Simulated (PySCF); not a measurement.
Structure problem from calculated spectra and properties.

Formula: C10H13FO.

- 13C NMR: chemical shifts (computed TMS as zero) by class: 156.9 (1 C), 135.6 (1 C), 88.4 (1 C), 84.8 (1 C), 64.0 (1 C), 37.5 (1 C), 36.1 (1 C), 34.0 (1 C), 10.7 (1 C), 4.6 (1 C) ppm [GIAO PBE0/pcSseg-1]
- Dipole: 2.24 D [B3LYP/def2-SVPD]
- UV, strongest line: among the 10 lowest singlet transitions: S3 at 6.03 eV (206 nm, f = 0.097) [TDDFT B3LYP/def2-SVPD]
- Triplet: lowest triplet excitation (Tamm–Dancoff): 4.08 eV [TDA B3LYP/def2-SVPD]
- Polarisability: 121.4 au [B3LYP/def2-SVPD]
- 1H NMR: chemical shifts (computed TMS as zero) by class: 6.58 (1 H), 3.86 (1 H), 3.85 (1 H), 2.09 (1 H), 1.91 (3 H), 1.57 (1 H), 1.39 (1 H), 1.09 (3 H), 1.02 (1 H) ppm [GIAO PBE0/pcSseg-1]
- Rotational structure: rotational constants A, B, C: 1.055, 0.710, 0.642 GHz [PBE0-D3(BJ)/def2-SVP]
- Couplings: largest of the computed one-bond spin–spin couplings (means over like bonds): 19F–13C -314.0, 13C–1H +194.9, 13C–1H +154.1, 13C–1H +148.5, 13C–1H +139.4, 13C–1H +138.7, 13C–1H +137.7 (×3), 13C–1H +134.8 Hz [B3LYP/pcJ-1, spin–dipole term left out for some pairs]

Electronic properties: PySCF, gas phase, density fitting. Levels stand in brackets. Isolated species at its PBE0-D3(BJ)/def2-SVP geometry (one conformer only). Each NMR value is the plain mean over a class of atoms that symmetry, rotation or inversion makes alike.

Question: Give a SMILES that accounts for the data.

Answer: Numbering: `[CH3:1][C:2]#[C:3][C@@:4]1([CH2:5][CH3:6])[CH2:7][CH2:8][O:9][CH:10]=[C:11]1[F:12]`. Its formula, C10H13FO, gives 4 degrees of unsaturation: 1 ring and 3 π bonds in the structure found. 10 carbons fall into 10 classes; from least to most shielded: vinylic C–F carbon [C11] (156.9 ppm), vinylic carbon bearing oxygen [C10] (135.6 ppm), alkyne carbon [C3] (88.4 ppm), alkyne carbon [C2] (84.8 ppm), ring sp3 carbon bound to oxygen [C8] (64.0 ppm), ring CH2 carbon [C7] (37.5 ppm), allylic carbon [C4] (36.1 ppm), chain CH2 carbon [C5] (34.0 ppm), methyl carbon [C6] (10.7 ppm), propargylic carbon [C1] (4.6 ppm). Hydrogen classes from least to most shielded: 1 H on a vinylic carbon bearing oxygen, C10 (6.58 ppm), 1 H on an sp3 carbon bound to oxygen, C8 (3.86 ppm), 1 H on an sp3 carbon bound to oxygen, C8 (3.85 ppm), 1 H on a chain CH2 carbon, C5 (2.09 ppm), 3 H on a propargylic carbon, C1 (1.91 ppm), 1 H on a ring CH2 carbon, C7 (1.57 ppm), 1 H on a ring CH2 carbon, C7 (1.39 ppm), 3 H on a methyl carbon, C6 (1.09 ppm), 1 H on a chain CH2 carbon, C5 (1.02 ppm). The couplings run between: -314.0 Hz, vinyl fluorine [F12] and vinylic C–F carbon [C11]; +194.9 Hz, vinylic carbon bearing oxygen [C10] and its hydrogen; +154.1 Hz, sp3 carbon bound to oxygen [C8] and its hydrogen; +148.5 Hz, sp3 carbon bound to oxygen [C8] and its hydrogen; +139.4 Hz, ring CH2 carbon [C7] and its hydrogen; +138.7 Hz, chain CH2 carbon [C5] and its hydrogen; +137.7 Hz, propargylic carbon [C1] and its hydrogen (with 2 like pairs); +134.8 Hz, ring CH2 carbon [C7] and its hydrogen. The optimised geometry has point group C1 and is an asymmetric top. Structure: `CC#C[C@@]1(CC)CCOC=C1F`. The assignments are read from this structure; whether some other isomer fits the data as well wasn't checked. The mirror image fits equally.

Wall time of the runs with 25 atoms in the input: PBE0/pcSseg-1 NMR shielding, 2.2 min; TDDFT B3LYP/def2-SVPD, 3.2 min; PBE0-D3(BJ)/def2-SVP geometry optimisation, 4.9 min; B3LYP/pcJ-1 indirect spin-spin coupling, 5.4 min. They ran on 2 threads of Intel Xeon at 2.7 GHz. Each time covers all that its run computed. The hosts were shared with other jobs, which can slow a run.
